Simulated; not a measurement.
The numbers below are computed, except where a source is named.
Lv, 116 electrons, occupied as [Rn] 5f14 6d9 7s2 7p4 6f1 (a chosen configuration; the ground configuration is not known). Level of theory: Dirac Kohn-Sham, PBE, spin-unpolarised, spherical densities, finite nucleus; open shells are shared between the two j in proportion to 2j + 1; Fermi nuclear charge, rms radius 6.12 fm (estimated from 0.836 A^(1/3) + 0.57 fm) (a radial shooting solver on a logarithmic mesh with Libxc functionals).

Unscreened Slater integrals over Kohn-Sham orbitals (eV). Large and small components are both included. Empty in this configuration: 7d3/2.

\begin{tabular}{lr}
integral & value \\ \hline
F0(6f7/2,6f7/2) & 1.4626 \\
F2(6f7/2,6f7/2) & 0.83285 \\
F4(6f7/2,6f7/2) & 0.56411 \\
F6(6f7/2,6f7/2) & 0.42083 \\
F0(6f7/2,6f5/2) & 1.4631 \\
F2(6f7/2,6f5/2) & 0.83267 \\
F4(6f7/2,6f5/2) & 0.56391 \\
G2(6f7/2,6f5/2) & 0.83267 \\
G4(6f7/2,6f5/2) & 0.56391 \\
G6(6f7/2,6f5/2) & 0.42068 \\
F0(6f7/2,7p3/2) & 1.8209 \\
F2(6f7/2,7p3/2) & 0.12989 \\
G2(6f7/2,7p3/2) & 0.023672 \\
G4(6f7/2,7p3/2) & 0.015184 \\
F0(6f7/2,7p1/2) & 1.8232 \\
G4(6f7/2,7p1/2) & 0.0074774 \\
F0(6f7/2,7d3/2) & 1.8012 \\
F2(6f7/2,7d3/2) & 0.35858 \\
G3(6f7/2,7d3/2) & 0.12142 \\
G5(6f7/2,7d3/2) & 0.082457 \\
F0(6f5/2,6f5/2) & 1.4636 \\
F2(6f5/2,6f5/2) & 0.83250 \\
F4(6f5/2,6f5/2) & 0.56371 \\
F0(6f5/2,7p3/2) & 1.8240 \\
F2(6f5/2,7p3/2) & 0.13130 \\
G2(6f5/2,7p3/2) & 0.024767 \\
G4(6f5/2,7p3/2) & 0.015888 \\
F0(6f5/2,7p1/2) & 1.8264 \\
G2(6f5/2,7p1/2) & 0.012485 \\
F0(6f5/2,7d3/2) & 1.8036 \\
F2(6f5/2,7d3/2) & 0.36004 \\
G1(6f5/2,7d3/2) & 0.21853 \\
G3(6f5/2,7d3/2) & 0.12263 \\
F0(7p3/2,7p3/2) & 8.3738 \\
F2(7p3/2,7p3/2) & 4.5808 \\
F0(7p3/2,7p1/2) & 9.3824 \\
G2(7p3/2,7p1/2) & 4.1074 \\
F0(7p3/2,7d3/2) & 5.5954 \\
F2(7p3/2,7d3/2) & 2.3285 \\
G1(7p3/2,7d3/2) & 2.3001 \\
G3(7p3/2,7d3/2) & 1.4265 \\
F0(7p1/2,7p1/2) & 11.128 \\
F0(7p1/2,7d3/2) & 5.8083 \\
G1(7p1/2,7d3/2) & 1.0034 \\
F0(7d3/2,7d3/2) & 4.5391 \\
F2(7d3/2,7d3/2) & 2.3323 \\
\end{tabular}

Cost: the calculation behind this took 0.37 s on one thread of Arm Neoverse N1. The host was shared, so the time is rough.
